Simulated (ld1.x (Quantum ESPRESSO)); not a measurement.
## Pseudopotential generation for cerium: PAW, LDA (PZ), scalar-relativistic.

Ce (Z = 58), PAW, made with ld1.x (Quantum ESPRESSO) 7.5 (LDA (PZ), scalar-relativistic). Core [Kr], reference 4d10 4f1 5s2 5p6 5d1 6s2 6p0. Waves: 5s (bound): rcut 1.95, rcutus 2.15 bohr; 6s (bound): rcut 1.95, rcutus 2.15 bohr; 5p (bound): rcut 2.30, rcutus 2.60 bohr; 6p (bound, empty): rcut 2.30, rcutus 2.60 bohr; 4d (bound): rcut 1.00, rcutus 1.35 bohr; 5d (bound): rcut 1.00, rcutus 1.35 bohr; 4f (bound): rcut 1.55, rcutus 2.05 bohr; 4f channel at 0.8 Ry: rcut 1.55, rcutus 2.05 bohr. Local part: all-electron potential smoothed inside 1.20 bohr (lloc = -1). Core correction: Bessel-smoothed model core, default radius (core density twice the valence density). Augmentation charge: PSQ, radius 0.80 bohr.

Calculated quality:

| Item | Value |
| --- | --- |
| Ghost test | ghost state, extra bound levels that the all-electron valence spectrum of the same l lacks: s at -1060.8 eV (p not tested); a true bound ghost makes a file unfit for plane-wave use (spherical-Bessel basis up to 400 Ry, 20 bohr box) |
| Configuration tests | test run stopped at test 3 of 9 (negative rho) |
| Lowest eigenvalue of the overlap operator | -0.22 (p channel); it is negative, so in a basis up to 400 Ry S is not positive definite and the file is unfit for use |
| Density cutoff estimated by the generator | 811 Ry |

Note: ghost state, extra bound levels that the all-electron valence spectrum of the same l lacks: s at -1060.8 eV (p not tested). A true bound ghost makes a file unfit for plane-wave use. Its overlap operator is not positive definite in a basis up to 400 Ry (lowest eigenvalue p -0.22), so the file is unfit for use: the generalised eigenproblem breaks down once the basis is large enough, and its test numbers describe a broken file.

Generation and tests took about 1.9 s on one core of a shared server CPU.
